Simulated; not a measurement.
Values are calculated unless marked as measured or tabulated.
Question: The actinium ion Ac+, [Rn] 7s2. Code: a radial shooting solver on a logarithmic mesh with Libxc functionals. Model: non-relativistic Kohn-Sham, exchange-only LDA, spin-polarised, spherical densities, point nucleus. Every spin shell is full or empty, so the densities are truly spherical. Functionals are evaluated on that one density, not self-consistently. Rank these orbital-free kinetic functionals by their error against the exact value of the orbitals, and give that value: Thomas-Fermi, von Weizsacker, TF + vW, TF + vW/9, TF + vW/5, LC94, APBEK, revAPBEK, Perdew 92, Thakkar, LKT, PG1, Ernzerhof.

Answer: Exact: 23707.0 hartree. From best to worst, with 100 (|E| - |E exact|)/|E exact| (equal figures are ties): LC94 +0.04, APBEK +0.06, revAPBEK +0.19, Ernzerhof -0.46, Perdew 92 -0.65, TF + vW/9 -0.65, Thakkar -0.80, TF + vW/5 +2.38, Thomas-Fermi -4.45, PG1 +11.90, LKT +15.28, TF + vW +29.69, von Weizsacker -65.87.

The calculation behind this took 0.45 s on one thread (processor not recorded).
